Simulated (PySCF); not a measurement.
# Computed properties of 2-chlorosilylethanol (C₂H₇ClOSi), SMILES C(C[SiH2]Cl)O

C2H7ClOSi, SMILES OCC[SiH2]Cl. Geometry optimised at B3LYP-D3(BJ)/def2-SVP. The values are those of a single conformer. All values are computed for the isolated molecule unless a solvent is named; none is compared with measurement here.

**Structure.** All 30 harmonic modes at B3LYP-D3(BJ)/def2-SVP (PySCF) are real, so it is a minimum. With heavy atoms numbered as in [OH:1][CH2:2][CH2:3][SiH2:4][Cl:5], the shortest bond between them is O1–C2 at 1.420 Å and the longest Si4–Cl5 at 2.093 Å.

**Vibrations.** The strongest infrared lines (harmonic, unscaled, degenerate partners summed) lie at 884 cm⁻¹ (203 km/mol, H 82 %), 379 cm⁻¹ (129 km/mol, H 92 %), 2255 cm⁻¹ (119 km/mol, H 95 %). The softest mode is at 77 cm⁻¹ and the zero-point energy is 56.2 kcal/mol.

**Electronic structure.** M06-2X/def2-TZVP (PySCF) places the frontier levels at -9.54 and 0.94 eV, a gap of 10.48 eV, and gives a dipole moment of 2.47 D and a mean polarisability of 65.1 bohr³. PBE/def2-TZVP (PySCF) at the same geometry gives -6.65 and -0.65 eV, so its gap is 4.48 eV narrower. An orbital gap is neither the optical nor the fundamental gap.

**Excitations.** TDDFT-M06-2X/def2-SVPD (PySCF) has S1 at 7.17 eV (173 nm, f = 0.005, weak); the most intense of the 10 singlets computed lies at 8.87 eV (f = 0.03). T1 (TDA) is at 6.91 eV. TDDFT-PBE/def2-SVPD (PySCF) puts S1 at 6.00 eV. No vertical singlet excitation falls in the visible range (under 3.1 eV).

**NMR.** GIAO shifts at KT2/pcSseg-1 (PySCF) (non-relativistic, atoms alike by connectivity averaged): ¹³C from 28.8 to 67.8 ppm against TMS; ¹H from 0.3 to 5.6 ppm against TMS; ²⁹Si at -0.9 ppm against TMS. Without spin–orbit terms, shifts of atoms bonded to Cl or Br come out too high.

**Solvation.** SMD-PBE0/def2-SVP (PySCF) gives -4.4 kcal/mol in water, -6.1 kcal/mol in acetonitrile, -5.4 kcal/mol in chlorobenzene (1 M in both phases, gas-phase geometry); of these solvents acetonitrile holds the molecule best.
